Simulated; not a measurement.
Values are calculated unless marked as measured or tabulated.
All-electron atom: Th II in [Rn] 7s2 7p1 (not the ground configuration). Code: a radial shooting solver on a logarithmic mesh with Libxc functionals. Model: Dirac Kohn-Sham, LDA (Slater exchange, Perdew-Wang correlation), spin-unpolarised, spherical densities, point nucleus; open shells fill j = l - 1/2 first.

Normalised radial functions P(r) = r R(r) (large component), r in bohr:

```
   r/bohr * 5d3/2, o 6p3/2, + 7s1/2 (the largest magnitude, 1.22, reaches the edge; | marks zero, & curves that meet)
 0.002816                             &+
 0.003305                             &+
  0.00391                             &+
 0.004588                             &+
 0.005384                             &+
 0.006319                             *&
 0.007474                             *&
 0.008771                             *&
  0.01029                             *&
  0.01208                             *+o
  0.01418                             +*o
  0.01677                             +*o
  0.01968                            +|* o
  0.02309                            +| *o
   0.0271                            +| *o
  0.03206                           + |  *o
  0.03762                           + |  o*
  0.04415                           + |  o  *
   0.0518                            +| o    *
  0.06079                             +o       *
  0.07191                            o|+        *
  0.08439                          o  | +       *
  0.09904                         o   | +       *
   0.1162                        o    | +     *
   0.1375                         o   | + *
   0.1613                           o*+
   0.1893                       *    +|o
   0.2222                 *        +  |   o
   0.2607              *           +  |      o
   0.3084               *           + |      o
   0.3619                   *         +   o
   0.4247                           *o| +
   0.4984                       o     |   +   *
   0.5896                   o         |    +            *
   0.6919                   o         |  +                     *
    0.812                      o     +|                          *
   0.9529                         +   o                        *
    1.118                      +      |       o            *
    1.323                      +      |              &
    1.552                         +   |        *        o
    1.822                             +    *             o
    2.138                             | *   +          o
    2.529                             |*         +o
    2.968                             *       o     +
    3.482                             *    o        +
    4.087                             * o         +
    4.796                             *o       +
    5.673                             &     +
    6.657                             &  +
    7.813                             &+
    9.168                             &
    10.85                             &
    12.73                             &
    14.94                             &
```

5d3/2: eigenvalue -104.56 eV, 2 radial nodes at r = 0.158, 0.436 bohr, <r> = 0.914 bohr, 90 % of the charge inside 1.33 bohr. 6p3/2: eigenvalue -30.780 eV, 4 radial nodes at r = 0.0640, 0.180, 0.416, 0.952 bohr, <r> = 1.91 bohr, 90 % of the charge inside 2.74 bohr. 7s1/2: eigenvalue -11.354 eV, 6 radial nodes at r = 0.0160, 0.0655, 0.168, 0.370, 0.790, 1.80 bohr, <r> = 3.60 bohr, 90 % of the charge inside 5.12 bohr.

Timing: the run behind this took 0.36 s of wall time on one thread (processor not recorded).
